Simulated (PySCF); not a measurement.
A species of formula C5H12O3Si has this rotational fingerprint, computed with PBE0/pcSseg-1 in PySCF (dipole) on a GFN2-xTB geometry, gas phase:

```
Rotational constants : A = 2210, B = 710.1, C = 609.8 MHz
Dipole components    : |μa| = 0.20 D, |μb| = 0.92 D, |μc| = 0.45 D
Inertial defect      : -111.59 u·Å²
κ                    : -0.87
```

Task: Which candidate fits, each taken in the one conformer that was computed?
A. `[CH3:1][C:2](=[O:3])[O:4][C:5]([CH3:6])([CH3:7])[SiH2:8][OH:9]` with C1–C2–O4–C5 -175°, C2–O4–C5–C6 84°, O4–C5–Si8–O9 99°, C5–Si8–O9–H -68°
B. `[CH3:1][O:2][Si@H:3]1[O:4][C@@H:5]([CH3:6])[C@@H:7]([CH3:8])[O:9]1` with C1–O2–Si3–O4 99°, O2–Si3–O4–C5 134°, Si3–O4–C5–C6 -156°, O4–C5–C7–C8 -88°, C5–C7–O9–Si3 -20°
C. `[CH3:1][O:2][Si@@H:3]1[O:4][C@@H:5]([CH3:6])[C@@H:7]([CH3:8])[O:9]1` with C1–O2–Si3–O4 -98°, O2–Si3–O4–C5 -134°, Si3–O4–C5–C6 -94°, O4–C5–C7–C8 -151°, C5–C7–O9–Si3 15°
D. `[CH3:1][O:2][CH2:3][SiH2:4][CH2:5][C:6](=[O:7])[O:8][CH3:9]` with C1–O2–C3–Si4 -68°, O2–C3–Si4–C5 -159°, C3–Si4–C5–C6 -59°, Si4–C5–C6–O7 -90°, C5–C6–O8–C9 -177°
E. `[CH3:1][CH2:2][C@H:3]([SiH3:4])[O:5][C:6](=[O:7])[O:8][CH3:9]` with C1–C2–C3–Si4 -176°, C2–C3–O5–C6 -149°, C3–O5–C6–O7 -1°, O5–C6–O8–C9 180°
F. `[CH3:1][O:2][C:3](=[O:4])[CH2:5][SiH2:6][CH2:7][CH2:8][OH:9]` with C1–O2–C3–O4 1°, O2–C3–C5–Si6 84°, C3–C5–Si6–C7 174°, C5–Si6–C7–C8 173°, Si6–C7–C8–O9 63°

Result: D. It is COC[SiH2]CC(=O)OC, an asymmetric top, point group C1. The candidates at the same level (rigid rotor, commonest isotopes):

```csv
SMILES,A (MHz),B (MHz),C (MHz),μa (D),μb (D),μc (D),Δ (u·Å²),point group,rotor
CC[C@H]([SiH3])OC(=O)OC,1849,860.3,658.7,0.08,0.53,0.24,-93.48,C1,asymmetric top
CO[Si@@H]1O[C@@H](C)[C@@H](C)O1,3065,907.6,773.9,0.20,0.81,0.37,-68.68,C1,asymmetric top
COC[SiH2]CC(=O)OC,2210,710.1,609.8,0.20,0.92,0.45,-111.59,C1,asymmetric top
COC(=O)C[SiH2]CCO,3531,492.3,486.7,0.73,1.16,2.46,-131.36,C1,near-prolate asymmetric top
CC(=O)OC(C)(C)[SiH2]O,1747,1210,897.5,2.64,1.65,0.46,-143.62,C1,asymmetric top
CO[Si@H]1O[C@@H](C)[C@@H](C)O1,2621,950.2,846.7,0.01,0.78,0.04,-127.76,C1,asymmetric top
```

`CO[Si@@H]1O[C@@H](C)[C@@H](C)O1` has A 39 % too high; `CO[Si@H]1O[C@@H](C)[C@@H](C)O1` has C 39 % too high; `COC(=O)C[SiH2]CCO` has A 60 % too high; `CC(=O)OC(C)(C)[SiH2]O` has B 70 % too high; `CC[C@H]([SiH3])OC(=O)OC` has B 21 % too high. No structure here is proved a minimum.

Run times: 6 timed runs behind this (PBE0/pcSseg-1 NMR shielding; inputs of 21 atoms) took 35 to 59 s of wall time each (median 40 s), on one thread of various Arm Neoverse and Intel Xeon processors. The hosts were shared, so the times are rough.
